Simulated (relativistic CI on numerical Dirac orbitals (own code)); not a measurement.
Computed by Dirac-Coulomb-Breit CI, KLI orbitals optimised for each configuration, a model potential for QED, unscaled Slater integrals (own radial code, finite nucleus).

Configurations in the expansion (outside the closed core 1s2): 2s²2p⁶, 2s²2p⁵3s, 2s²2p⁵3p, 2s²2p⁵3d, 2s2p⁶3s, 2s²2p⁵4s, 2s2p⁶3p, 2s²2p⁵4p, 2s²2p⁵4d, 2s²2p⁴3s², 2s2p⁶3d, 2s²2p⁵4f, 2s²2p⁴3s3p, 2s²2p⁵5s, 2s²2p⁴3s3d, 2s²2p⁵5p, 2s²2p⁴3p², 2s²2p⁵5d, 2s²2p⁵5f, 2s²2p⁵5g, 2s²2p⁴3p3d, 2s²2p⁴3d², 2s2p⁵3s², 2s2p⁶4s, 2s2p⁶4p, 2s2p⁵3s3p, 2s2p⁶4d, 2s2p⁶4f, 2s2p⁵3s3d, 2s2p⁵3p², 2s2p⁵3p3d, 2s2p⁶5s, 2s2p⁶5p, 2s2p⁶5d, 2s2p⁶5f, 2s2p⁶5g. Levels of other configurations are missing.

At this charge energies of transitions that change n are usually good to better than 1 %, and those within a shell (Δn = 0) to a few per cent.

Outline of the computed level scheme of Hs XCIX. Lowest level of each configuration: 2s²2p⁶ ¹S0 at 0.0 eV; 2s²2p⁵3s ³P°2 at 17189.2 eV; 2s²2p⁵3p ³D2 at 17464.4 eV; 2s²2p⁵3d ³P°0 at 20264.2 eV; 2s²2p⁵4s ³P°2 at 25911.0 eV; 2s²2p⁵4p ³D2 at 26021.0 eV; 2s2p⁶3s ³S1 at 27039.1 eV; 2s²2p⁵4d ³P°0 at 27156.9 eV; 2s2p⁶3p ³P°1 at 27333.2 eV.

Some strong electric-dipole decays among the lowest 41 levels: 2s²2p⁵3d ¹P°1 → 2s²2p⁶ ¹S0 (1.3e+16 s⁻¹); 2s²2p⁵4d ¹P°1 → 2s²2p⁶ ¹S0 (4.9e+15 s⁻¹); 2s2p⁶3p ³P°1 → 2s²2p⁶ ¹S0 (2.5e+15 s⁻¹); 2s2p⁶3s ¹S0 → 2s²2p⁵3s ¹P°1 (1.2e+15 s⁻¹); 2s²2p⁵3s ¹P°1 → 2s²2p⁶ ¹S0 (1.2e+15 s⁻¹); 2s2p⁶3p ³P°0 → 2s²2p⁵3p ³P1 (1.1e+15 s⁻¹); 2s²2p⁵3d ³P°1 → 2s²2p⁶ ¹S0 (1.0e+15 s⁻¹); 2s2p⁶3p ³P°1 → 2s²2p⁵3p ³D2 (9.9e+14 s⁻¹).

LS names give the leading component of a level, which can be under half, so a name can repeat, a term be missing and a line seem to break the LS rules.

Run time: the calculation behind this took 2.2 s on one thread (processor not recorded).
